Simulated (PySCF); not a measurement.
All values below come from PBE-D3(BJ)/def2-TZVP // B3LYP-D3(BJ)/def2-TZVP run with PySCF. Gas-phase values, no solvent. One relaxed conformer stands for a flexible species; it need not be the lowest. Excitations are Tamm–Dancoff values on a coarser integration grid. The basis has no diffuse functions, so Rydberg states are missing or too high.

Reference species (SMILES): `C#CN[SiH3]` (neutral, multiplicity 1).

| Property | Result |
|---|---|
| brightest of the four lowest singlets (TDA) | 6.01 eV |
| HOMO–LUMO gap | 4.54 eV |

Changed species: `C=NC=[SiH2]` (C–N–C–Si torsion 180°).

Q: Give the shifts of the brightest of the four lowest singlets (TDA) and HOMO–LUMO gap.

A: the brightest of the four lowest singlets (TDA) decreases by 1.34 eV, to 4.67 eV; the HOMO–LUMO gap decreases by 1.81 eV, to 2.73 eV.
